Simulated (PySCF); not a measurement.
Removing the step error of a finite difference

System: C$_{3}$H$_{9}$BO$_{2}$ (SMILES CCOB(C)O), singlet, at a GFN2-xTB geometry. Level: PySCF with PBE/6-31G, polarisability. Sums are taken with unrounded values, so a last digit can differ.

Second differences of the energy in a field along z gave a polarisability along z of 42.618 bohr³ at step 0.005 and 42.957 bohr³ at step 0.05 (atomic units).

Problem. Extrapolate to zero step.

Solution. The leading error of a symmetric difference goes as h², so A(h) = A0 + c h². Then c = (42.957 - (42.618))/(0.05² - 0.005²) = 137 (atomic units) and A0 = 42.618 - c × 0.005² = 42.615 bohr³. The analytic value from the same program and level is 42.615 bohr³: the smaller step missed it by 0.003, the extrapolation by 0.000.
